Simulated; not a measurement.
Tuning the range parameter of LC-ωPBE so that −HOMO meets the ionisation energy; basis def2-TZVP. System: AlMe2Br (C₂H₆AlBr). Total charge 0; singlet. Geometry: PBE0-D4/def2-SVP. The ionised state is a doublet.

Geometry of the singlet:

Cartesian coordinates in Å:
```
Al 0.618 -0.031 -0.002
C -0.341 -1.137 1.282
H -0.954 -1.891 0.760
H -1.038 -0.529 1.883
H 0.332 -1.669 1.972
C -0.234 1.164 -1.282
H -0.745 1.989 -0.757
H -1.010 0.635 -1.861
H 0.481 1.609 -1.991
Br 2.892 -0.139 -0.005
```

```json
{"ω (1/bohr)": "0.15", "HOMO (eV)": "-8.60", "LUMO (eV)": "0.31", "vertical IE (eV)": "9.50", "HOMO + IE (eV)": "0.90"}
{"ω (1/bohr)": "0.2", "HOMO (eV)": "-9.11", "LUMO (eV)": "0.67", "vertical IE (eV)": "9.66", "HOMO + IE (eV)": "0.55"}
{"ω (1/bohr)": "0.3", "HOMO (eV)": "-9.92", "LUMO (eV)": "1.07", "vertical IE (eV)": "10.01", "HOMO + IE (eV)": "0.09"}
```

(1) Estimate the row for 0.1 bohr⁻¹.

(2) Where does the tuning condition hold?

## Answers

(1) 
```tsv
ω (1/bohr)	HOMO (eV)	LUMO (eV)	vertical IE (eV)	HOMO + IE (eV)
0.1	-7.99	-0.18	9.37	1.38
```

(2) Not within the range that was run.

Run times: 8 timed runs behind this (inputs of 10 atoms) needed 1.6 to 4.9 s of wall time each (median 2.8 s), on 4 threads of Intel Xeon Platinum 8488C. Launch command: `dft run in.yaml --threads 4 --pin off --events-out ev --progress --plain --max-ram 3916MiB`. The hosts were shared, and the program was a development build.
